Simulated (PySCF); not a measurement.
CH5F2NSi, SMILES C[Si](N)(F)F. Atoms are numbered in the order given.

```xyz
10

C      1.5070     0.6069    -0.8144
Si    -0.0228    -0.0085     0.0116
N     -1.2199     1.1908     0.1382
F      0.2745    -0.5452     1.5087
F     -0.5243    -1.3397    -0.7713
H      1.2889     0.9602    -1.8342
H      1.9528     1.4378    -0.2486
H      2.2503    -0.2004    -0.8936
H     -1.3815     1.8536    -0.6097
H     -2.0475     1.0541     0.7068
```

Coordinates come from a PBE0-D3(BJ)/def2-SVP optimisation. This is a generated structure with no PubChem entry under its InChIKey; it may be hypothetical. The values are those of a single conformer.

All values below come from PBE/def2-TZVP (PySCF).

Atomic charges (e):

```
atom  Mulliken  meta-Löwdin  Löwdin    IAO
----  --------  -----------  ------  -----
C1       -0.49        -0.65   -0.43  -0.79
Si2       0.76          [?]   -0.15   1.61
N3       -0.58        -0.74   -0.22  -0.86
F4       -0.29          [?]    0.03  -0.52
F5       -0.29          [?]    0.02  -0.53
H6        0.13         0.14    0.14   0.17
H7        0.14         0.15    0.14   0.18
H8        0.15         0.15    0.14   0.18
H9        0.23          [?]    0.16   0.28
H10       0.24          [?]    0.16   0.28
```

### Question
Some entries are withheld; supply them. (The exact figures need the calculation; the answer reports its results.)

### Answer

- Si2, meta-Löwdin: 1.43
- F4, meta-Löwdin: -0.49
- F5, meta-Löwdin: -0.49
- H9, meta-Löwdin: 0.25
- H10, meta-Löwdin: 0.25

### Question
Give the Mayer and Wiberg (Löwdin basis) orders of the bonds. (An estimate is asked for; the answer gives what the named calculation found.)

### Answer

| bond | Mayer | Wiberg |
|---|---|---|
| C1–Si2 | 1.02 | 1.20 |
| Si2–N3 | 1.21 | 1.56 |
| Si2–F4 | 1.14 | 1.69 |
| Si2–F5 | 1.14 | 1.69 |
| C1–H6 | 0.94 | 0.89 |
| C1–H7 | 0.94 | 0.89 |
| C1–H8 | 0.94 | 0.89 |
| N3–H9 | 0.91 | 0.95 |
| N3–H10 | 0.92 | 0.95 |
